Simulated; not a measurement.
H2FGeN, SMILES `[NH2][Ge][F]` (charge 0, multiplicity 3).

Cartesian coordinates (Å):
SMILES: [NH2][Ge][F]
```xyz
5

N     -0.7128     0.1235    -0.1948
Ge     0.9459    -0.3445     0.6203
F      2.3098     0.1202    -0.4077
H     -1.2980    -0.6871    -0.3788
H     -1.2449     0.7879     0.3608
```
Charge 0, spin multiplicity 3 (the ground state of this germylene is a singlet). For a triplet, a (2e,2o) active space holds one configuration with both orbitals singly occupied, so the CASSCF energy equals the ROHF energy.

Task: Give the CASSCF energy and the corrected energy for frozen-core SC-NEVPT2@CASSCF(2e,2o)/cc-pVTZ // B3LYP-D3(BJ)/def2-TZVP.

Result: 
```
Quantity                    Result
-------------------  -------------
CASSCF energy        -2230.4873 Ha
corrected energy     -2231.1086 Ha
```
